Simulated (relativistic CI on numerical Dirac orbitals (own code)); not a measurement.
## Level scheme of Rf XXXI

Calculated at this level of theory: Dirac-Coulomb-Breit CI, separate exchange-only KLI orbitals for each configuration, model QED (radiative potential, 1s self-energy scaled to tabulated hydrogen-like ionisation energies), unscaled Slater integrals (own radial code, finite nucleus).

Configuration list (outside the closed core [Kr] 4d10 4f14): 5s²5p⁶5d⁶, 5s²5p⁶5d⁵5f, 5s²5p⁵5d⁷, 5s²5p⁴5d⁸, 5s²5p⁶5d⁵6s, 5s²5p⁶5d⁵5g, 5s5p⁶5d⁷, 5s²5p⁶5d⁵6p, 5s²5p⁶5d⁴5f6s, 5s²5p⁶5d⁴6s², 5p⁶5d⁸, 5s²5p⁶5d⁵6d, 5s²5p⁶5d⁵7s, 5s5p⁶5d⁶6s, 5s5p⁶5d⁵6s², 5p⁶5d⁷6s. Levels of other configurations are missing.

The lowest level is 5s²5p⁶5d⁶ ³F4, with 41 % of that term; Hund's rules for 5s²5p⁶5d⁶ give ⁵D with J = 4, of which the calculation keeps J, while another term leads.

```tsv
No.	Configuration	Term	J	E (cm⁻¹)	%	Lifetime (s)	jj configuration (%)
1	5s²5p⁶5d⁶	³F	4	0	41		5d5/2^2 (98)
2	5s²5p⁶5d⁶	³P	2	15640	38	3.18e+02	5d5/2^2 (98)
3	5s²5p⁶5d⁶	³P	0	56509	56	6.98e-01	5d5/2^2 (95)
4	5s²5p⁶5d⁶	⁵D	3	172738	60	7.48e-06	5d3/2^3 5d5/2^3 (98)
5	5s²5p⁶5d⁶	⁵D	4	177360	46	8.27e-06	5d3/2^3 5d5/2^3 (98)
6	5s²5p⁶5d⁶	⁵D	1	182548	45	6.62e-06	5d3/2^3 5d5/2^3 (98)
7	5s²5p⁶5d⁶	³G	5	198654	62	3.61e-05	5d3/2^3 5d5/2^3 (100)
8	5s²5p⁶5d⁶	³H	6	201684	65	3.35e-02	5d3/2^3 5d5/2^3 (100)
9	5s²5p⁶5d⁶	³F	2	210234	47	1.23e-05	5d3/2^3 5d5/2^3 (98)
10	5s²5p⁶5d⁶	³D	3	214693	33	1.90e-05	5d3/2^3 5d5/2^3 (99)
11	5s²5p⁶5d⁶	³P	0	231873	62	3.06e-04	5d3/2^3 5d5/2^3 (93)
12	5s²5p⁶5d⁶	³P	1	243279	68	1.65e-05	5d3/2^3 5d5/2^3 (98)
13	5s²5p⁶5d⁶	³D	2	246364	30	7.43e-05	5d3/2^3 5d5/2^3 (95)
14	5s²5p⁶5d⁶	¹G	4	247518	46	3.19e-04	5d3/2^3 5d5/2^3 (98)
15	5s²5p⁶5d⁶	³F	3	249973	57	3.04e-05	5d3/2^3 5d5/2^3 (99)
16	5s²5p⁶5d⁶	⁵D	2	359565	65	3.49e-06	5d3/2^2 5d5/2^4 (98)
17	5s²5p⁶5d⁶	⁵D	0	365217	65	3.14e-06	5d3/2^2 5d5/2^4 (98)
18	5s²5p⁶5d⁶	³H	4	377152	42	4.34e-06	5d3/2^2 5d5/2^4 (99)
19	5s²5p⁶5d⁶	⁵D	3	381625	32	4.63e-06	5d3/2^2 5d5/2^4 (97)
20	5s²5p⁶5d⁶	³H	5	389156	62	7.60e-06	5d3/2^2 5d5/2^4 (100)
21	5s²5p⁶5d⁶	¹I	6	400328	65	1.26e-05	5d3/2^2 5d5/2^4 (100)
22	5s²5p⁶5d⁶	³F	3	400952	43	6.79e-06	5d3/2^2 5d5/2^4 (99)
23	5s²5p⁶5d⁶	³D	1	402617	51	5.48e-06	5d3/2^2 5d5/2^4 (97)
24	5s²5p⁶5d⁶	¹G	4	412718	49	8.83e-06	5d3/2^2 5d5/2^4 (98)
25	5s²5p⁶5d⁶	³F	2	413020	35	7.71e-06	5d3/2^2 5d5/2^4 (98)
26	5s²5p⁶5d⁶	³F	2	438681	66	4.97e-06	5d3/2^2 5d5/2^4 (98)
27	5s²5p⁶5d⁶	³F	4	451782	61	7.81e-06	5d3/2^2 5d5/2^4 (99)
28	5s²5p⁶5d⁶	¹D	2	487650	76	8.56e-06	5d3/2^2 5d5/2^4 (97)
29	5s²5p⁶5d⁶	¹S	0	526460	79	6.17e-06	5d3/2^2 5d5/2^4 (96)
30	5s²5p⁶5d⁶	³P	1	563166	60	2.12e-06	5d3/2 5d5/2^5 (99)
31	5s²5p⁶5d⁶	¹G	4	596164	36	3.12e-06	5d3/2 5d5/2^5 (98)
32	5s²5p⁶5d⁶	³P	2	606148	30	3.23e-06	5d3/2 5d5/2^5 (98)
33	5s²5p⁶5d⁶	³F	3	611505	37	3.44e-06	5d3/2 5d5/2^5 (98)
34	5s²5p⁶5d⁶	³P	0	782498	61	1.69e-06	5d5/2^6 (98)
35	5p⁵5d⁷(4F)	⁵G°	6	1284430	63	1.24e-10	5p3/2^3 5d5/2^3 (95)
36	5p⁵5d⁷(2G)	³G°	5	1299561	42	4.75e-11	5p3/2^3 5d5/2^3 (91)
37	5p⁵5d⁷(2P)	³D°	3	1303030	49	5.88e-11	5p3/2^3 5d5/2^3 (91)
38	5p⁵5d⁷(2D)	³P°	0	1304492	57	1.09e-10	5p3/2^3 5d5/2^3 (96)
39	5p⁵5d⁷(2P)	³P°	2	1326093	28	2.04e-11	5p3/2^3 5d5/2^3 (78)
40	5p⁵5d⁷(2D)	³F°	4	1327552	26	3.18e-11	5p3/2^3 5d5/2^3 (56)
41	5d⁵(2D)5f	³F°	3	1345058	12	2.79e-11	5d5/2 5f5/2 (64)
42	5p⁵5d⁷(2D)	³F°	4	1348698	38	1.61e-10	5p3/2^3 5d5/2^3 (67)
43	5p⁵5d⁷(2D)	³P°	2	1354130	31	6.66e-11	5p3/2^3 5d5/2^3 (86)
44	5d⁵(4P)5f	⁵D°	1	1355403	14	2.72e-11	5d5/2 5f5/2 (54)
45	5d⁵(2F)5f	³F°	2	1369612	24	2.23e-10	5d5/2 5f5/2 (83)
```

Energies count from the lowest computed level; ° marks odd parity; lifetimes are radiative, by E1, M1, E2, M2, E3 decay to levels of this space only. Percentages are summed over parent terms; the parents shown are those of the largest component, closed shells are left out there. Filled j subshells are mostly left out of the jj labels.

The mean weight of the leading LS term, summed over parents, in these 45 levels is 48 %, and that of the leading jj configuration (from the same eigenvectors) 93 %, so jj coupling describes them better and the LS labels are nominal.

At this charge energies of transitions that change n are usually good to better than 1 %, and those within a shell (Δn = 0) to a few per cent. Terms inside the open d or f shell come out 10 to 20 % too wide with unscaled integrals.

LS names give the leading component of a level, which can be under half, so a name can repeat, a term be missing and a line seem to break the LS rules.

The calculation behind this took 2.8 s of wall time on one thread (processor not recorded).
